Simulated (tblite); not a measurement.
Species: C5H12SSi.
SMILES with atom numbers: `[CH2:1]=[CH:2][S:3][CH2:4][CH2:5][CH2:6][SiH3:7]` (hydrogens: H8, H9 on C1; H10 on C2; H11, H12 on C4; H13, H14 on C5; H15, H16 on C6; H17, H18, H19 on Si7)

Structure used (GFN2-xTB), in Å, numbered top down from 1:
```
atom  x, y, z in Å
C1    -3.682    0.582   -0.003
C2    -3.402   -0.687    0.246
S3    -1.833   -1.439    0.411
C4    -0.672   -0.050    0.151
C5     0.759   -0.545    0.292
C6     1.760    0.584    0.067
Si7    3.569    0.007    0.205
H8    -4.705    0.908   -0.076
H9    -2.930    1.338   -0.141
H10   -4.177   -1.426    0.380
H11   -0.850    0.349   -0.848
H12   -0.897    0.713    0.898
H13    0.932   -1.346   -0.431
H14    0.893   -0.968    1.290
H15    1.567    1.379    0.790
H16    1.587    1.018   -0.920
H17    4.443    1.161   -0.010
H18    3.800   -0.556    1.536
H19    3.826   -1.012   -0.814
```

Method: GFN2-xTB as coded in tblite; computed harmonic values from a numerical Hessian at the method's own geometry, unscaled. Against measured fundamentals such values can be off by several per cent, at times by over 20. Modes of hydrogen on silicon can be 10 to 20 % off. One conformer, not necessarily the lowest.

Harmonic wavenumbers (cm⁻¹): 36.8, 72.8, 81.8, 102.4, 126.9, 162.2, 168.2, 292.5, 318.3, 432.4, 510.3, 545.2, 557.2, 712.6, 729.5, 735.1, 780.9, 783.2, 786.9, 807.6, 808.6, 832.5, 958.4, 976.3, 1009.8, 1060.2, 1060.8, 1087.8, 1193.2, 1240.2, 1247.3, 1258.9, 1280.2, 1343.7, 1395.6, 1459.9, 1488.1, 1494.9, 1650.8, 2266.7, 2267.1, 2270.3, 2957.5, 2961.9, 2970.9, 2976.2, 2979.0, 2988.5, 3081.3, 3114.8, 3141.1.

A = 6103, B = 540.6, C = 504.2 MHz; mass 132.043 u (most abundant isotopes); point group Cs, symmetry number 1.

Zero-point energy?

½Σν̃ = 32783 cm⁻¹ = 93.73 kcal/mol.

Entropy at 350 K, 1 bar (ideal gas, RRHO, classical rotation)?

Translation 41.37, rotation 30.13, vibration 38.40: S = 109.9 cal/(mol K).

And Cp and H(350 K) − H(0)?

Cp = 44.77 cal/(mol K), of which vibrations give 36.82 (their classical limit is 51 R = 101.3); H(350 K) − H(0) = 9.49 kcal/mol without the zero-point energy, 6.71 from vibrations.

How do the functions run with temperature in this model?

```json
{"T (K)": "150", "S (cal/(mol K))": "81.8", "Cp (cal/(mol K))": "24.7", "H − H(0) (kcal/mol)": "2.57", "G − H(0) (kcal/mol)": "-9.70", "ln q(vib)": "3.94"}
{"T (K)": "250", "S (cal/(mol K))": "96.6", "Cp (cal/(mol K))": "34.5", "H − H(0) (kcal/mol)": "5.52", "G − H(0) (kcal/mol)": "-18.64", "ln q(vib)": "6.89"}
{"T (K)": "298.15", "S (cal/(mol K))": "103.1", "Cp (cal/(mol K))": "39.5", "H − H(0) (kcal/mol)": "7.30", "G − H(0) (kcal/mol)": "-23.45", "ln q(vib)": "8.24"}
{"T (K)": "400", "S (cal/(mol K))": "116.2", "Cp (cal/(mol K))": "49.5", "H − H(0) (kcal/mol)": "11.85", "G − H(0) (kcal/mol)": "-34.63", "ln q(vib)": "11.05"}
{"T (K)": "600", "S (cal/(mol K))": "139.3", "Cp (cal/(mol K))": "64.5", "H − H(0) (kcal/mol)": "23.35", "G − H(0) (kcal/mol)": "-60.23", "ln q(vib)": "16.38"}
{"T (K)": "900", "S (cal/(mol K))": "168.4", "Cp (cal/(mol K))": "79.1", "H − H(0) (kcal/mol)": "45.06", "G − H(0) (kcal/mol)": "-106.54", "ln q(vib)": "23.81"}
```

q(vib) and H(0) count from the zero-point level.

Which modes carry the vibrational entropy at 350 K?

36.8 cm⁻¹: 5.74; 72.8 cm⁻¹: 4.39; 81.8 cm⁻¹: 4.16; 102.4 cm⁻¹: 3.72; 126.9 cm⁻¹: 3.30; 162.2 cm⁻¹: 2.83 cal/(mol K); the other 45 give 14.25 together.

What must be added to the electronic energy to get the Gibbs energy at 350 K and 1 bar?

ZPE + [H(350 K) − H(0)] − T·S = 93.73 + 9.49 − 38.46 = 64.76 kcal/mol.

Blend soft modes into free rotors: weight 1/[1 + (100 cm⁻¹/ν̃)⁴] for the oscillator and the rest for a rotor with moment μB/(μ + B), μ = h/(8π²ν), B = 10⁻⁴⁴ kg m². What vibrational entropy results?

34.67 cal/(mol K) in place of 38.40, which changes −T·S at 350 K by +1.31 kcal/mol.

Hindered rotation and anharmonicity are outside this model. Other conformers, if any are populated, would add a mixing term that is left out.

Time: 0.62 s wall. Hardware: one thread of an Arm Neoverse V2, no GPU (shared host). The figure is for the frequency step alone.
